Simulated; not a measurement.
The numbers below are computed, except where a source is named.
All-electron atom: Sg1.625+ in [Rn] 5f14 6d(3/2: 2.375, 5/2: 0) 7s2 (fractional occupations, a model configuration).

Code: a radial shooting solver on a logarithmic mesh with Libxc functionals. Model: Dirac Kohn-Sham, BLYP, spin-unpolarised, spherical densities, finite nucleus; Fermi nuclear charge, rms radius 5.97 fm (estimated from 0.836 A^(1/3) + 0.57 fm).

Energy parts (hartree):
| part | energy |
|---|---|
| total | -40746.6590 |
| kinetic | 54961.7810 |
| electron-nucleus | -109827.5934 |
| Hartree | 14749.1308 |
| exchange-correlation | -629.9773 |

Orbitals (lengths in bohr, moments of r in powers of bohr; r(max) is where P^2 peaks):
| orbital | occ. | eigenvalue (hartree) | r(max) |
|---|---|---|---|
| 1s1/2 | 2 | -6068.893 | 0.006081 |
| 2s1/2 | 2 | -1201.306 | 0.03845 |
| 2p1/2 | 2 | -1167.147 | 0.02596 |
| 2p3/2 | 4 | -874.1667 | 0.03692 |
| 3s1/2 | 2 | -316.9144 | 0.1098 |
| 3p1/2 | 2 | -300.5594 | 0.1004 |
| 3p3/2 | 4 | -230.6247 | 0.1218 |
| 3d3/2 | 4 | -204.9652 | 0.09253 |
| 3d5/2 | 6 | -192.2156 | 0.09792 |
| 4s1/2 | 2 | -87.77250 | 0.2431 |
| 4p1/2 | 2 | -79.94531 | 0.2377 |
| 4p3/2 | 4 | -60.47323 | 0.2774 |
| 4d3/2 | 4 | -48.21096 | 0.2636 |
| 4d5/2 | 6 | -44.89217 | 0.2741 |
| 4f5/2 | 6 | -28.74624 | 0.2262 |
| 4f7/2 | 8 | -27.79391 | 0.2307 |
| 5s1/2 | 2 | -21.67675 | 0.4889 |
| 5p1/2 | 2 | -18.30373 | 0.4957 |
| 5p3/2 | 4 | -12.99018 | 0.5726 |
| 5d3/2 | 4 | -8.06697 | 0.5984 |
| 5d5/2 | 6 | -7.29514 | 0.6214 |
| 5f5/2 | 6 | -1.69731 | 0.6978 |
| 5f7/2 | 8 | -1.56118 | 0.7124 |
| 6s1/2 | 2 | -3.85187 | 1.001 |
| 6p1/2 | 2 | -2.75759 | 1.067 |
| 6p3/2 | 4 | -1.82950 | 1.275 |
| 6d3/2 | 2.375 | -0.67059 | 1.635 |
| 6d5/2 | 0 | -0.60812 | 1.736 |
| 7s1/2 | 2 | -0.69975 | 2.407 |

The highest occupied level is 6d3/2 at -18.248 eV. Summed over all electrons, <r^2> = 66.00 bohr^2, which gives a Langevin (diamagnetic) susceptibility term of -52.3 x 10^-6 cm^3/mol.

Run time: the run behind this took 0.28 s of wall time on one thread (processor not recorded).
